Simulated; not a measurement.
Total energies of B(NHMe2)H3 (C₂H₁₀BN) from the program at PBE-D4/def2-TZVP, gas phase (1 Eh = 27.2114 eV = 2625.5 kJ/mol). The reference geometry is relaxed at PBE0-D4/def2-SVP.

| state | geometry | energy (Eh) |
| --- | --- | --- |
| charge 0 singlet | reference | -161.65195 |
| charge 1 doublet | reference | -161.28546 |
| free B atom (doublet) | – | -24.61008 |
| free N atom (quartet) | – | -54.53214 |
| free C atom (triplet) | – | -37.79597 |
| free H atom (doublet) | – | -0.49962 |

Task: Work out the vertical ionisation energy to the doublet.

Result: E(charge 1 doublet) − E(charge 0 singlet) = -161.28546 − (-161.65195) = 0.36649 Eh = 9.97 eV. For comparison, −ε of the highest occupied level is 6.33 eV at this level, 3.64 eV less.

Task: What is the binding energy per atom against free atoms?

Result: Atoms: 1 × (-24.61008) + 1 × (-54.53214) + 2 × (-37.79597) + 10 × (-0.49962) = -159.73036 Eh. Binding: -159.73036 − (-161.65195) = 1.92159 Eh = 52.29 eV, or 3.73 eV for each of 14 atoms (no zero-point energy, no counterpoise term).

At PBE-D4/def2-TZVP the gap within one spin of the charge 1 doublet nearly closes, so an electron or hole may be smeared out by delocalisation error.

Of two timed runs behind this (PBE-D4/def2-TZVP single point; inputs of 14 atoms), the shorter took 1.4 s of wall time and the longer 3.1 s, on 4 threads of Arm Neoverse V1. Launch command: `dft run in.yaml --threads 4 --pin off --events-out ev --progress --plain --max-ram 3916MiB`. The hosts were shared, so the times are rough. The program was a development build.
